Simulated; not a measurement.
Reactions of C$_{3}$H$_{10}$Si$_{2}$, SMILES `[SiH3]CC1C[SiH2]1`.

Computed with an electronic-structure code on PBE0-D4/def2-TZVP structures; ΔE is electronic, products minus reactants. CCSD(T)/CBS adds triple-zeta CCSD(T) − MP2 to the extrapolated MP2 energy (def2 sets, frozen cores). This one scheme is used for every species. Scalar relativity is left out up to krypton. One conformer a species, not always the lowest.

Q: Order these by ΔE at CCSD(T)/CBS, lowest first. (An estimate is asked.)
A. `[SiH3]CC1C[SiH2]1` → `C[SiH]1C[SiH2]C1`
B. `[SiH3]CC1C[SiH2]1` + `[F][ZnH]` → `[F][Zn][CH2][SiH3]` + `C1C[SiH2]1`
C. `[SiH3]CC1C[SiH2]1` → `CC1C[SiH2]1` + `[SiH2]`
D. `[SiH3]CC1C[SiH2]1` + `CB(O)S` → `CB(S)O[SiH3]` + `CC1C[SiH2]1`
E. `[SiH3]CC1C[SiH2]1` + H₂O → `OC1C[SiH2]1` + `C[SiH3]`
F. `[SiH3]CC1C[SiH2]1` + `CS[SiH2]O` → `CS[SiH2]O[SiH3]` + `CC1C[SiH2]1`
G. `[SiH3]CC1C[SiH2]1` + `O=C[SiH2][SiH3]` → `O=C[SiH2][SiH2][SiH3]` + `CC1C[SiH2]1`

A: A (-2.01 eV), F (-1.16 eV), D (-0.96 eV), B (-0.47 eV), G (-0.20 eV), E (+0.57 eV), C (+2.37 eV).

Largest T1 diagnostic: 0.018, for `[F][ZnH]`.

Wall times of runs on species here: PBE0-D4/def2-TZVP vibrational analysis (12 runs), 0.8 s to 6 min each. They ran on 2 to 4 threads of various AMD EPYC, Arm Neoverse and Intel Xeon processors (where recorded). Some shared hosts; development build.
